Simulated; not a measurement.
Basis sets compared for trans-Ni(MeOH)2(malonaldehydate)2 (C8H14NiO6). The state is a triplet with charge 0. Geometry PBE-D4/def2-SVP. The program on 2 threads of AMD EPYC 7R13 on a shared host and a share (18 GiB) of an NVIDIA H100 80GB HBM3; times are rough, and most runs start from earlier orbitals.

Cartesian coordinates in Å:
```
C 1.865 -2.090 1.076
C -2.441 1.740 -0.063
C 0.875 -0.131 -3.056
C 1.691 1.018 -2.989
C 1.890 1.793 -1.827
C -0.553 0.259 2.589
C -1.422 -0.853 2.512
C -1.665 -1.589 1.331
Ni 0.152 0.091 -0.266
O 1.948 -0.891 0.305
O -1.552 1.128 -0.998
O 0.191 -0.664 -2.128
O 1.398 1.615 -0.670
O 0.121 0.785 1.651
O -1.159 -1.405 0.182
H 2.310 -0.170 0.859
H 2.878 -2.461 1.341
H 1.364 -2.843 0.442
H 1.265 -1.955 2.003
H -1.992 0.359 -1.412
H -3.309 2.198 -0.585
H -1.869 2.538 0.445
H -2.805 1.025 0.705
H 0.819 -0.637 -4.054
H 2.209 1.332 -3.907
H 2.571 2.677 -1.935
H -0.450 0.737 3.598
H -1.941 -1.165 3.430
H -2.390 -2.441 1.419
```

Single mean-field runs in def2-TZVP are fitted with def2-universal-jkfit. Another isomer (triplet) lies 0.04 eV lower at PBE-D4/def2-SVP; other spin states weren't run for this one.

Binding counts from free atoms (C triplet, Ni triplet, O triplet, H doublet) in the same basis, without a counterpoise term.

```csv
level,functions,energy (Eh),HOMO (eV),LUMO (eV),binding per atom (eV),wall time
PBE-D4/def2-SVP,297,-2271.1743,-3.99,-2.60,4.60,3.6 s
PBE0-D4/def2-SVP,297,-2271.1993,-6.03,-1.18,4.46,4.5 s
```

Estimate the rows for PBE-D4/def2-TZVP (with forces), PBE0-D4/def2-TZVP.


```
                         level  functions  energy (Eh)  HOMO (eV)  LUMO (eV)  binding per atom (eV)  wall time
PBE-D4/def2-TZVP (with forces)        563   -2272.2493      -4.22      -2.94                   4.49        5 s
             PBE0-D4/def2-TZVP        563   -2272.2586      -6.19      -1.35                   4.36      5.5 s
```
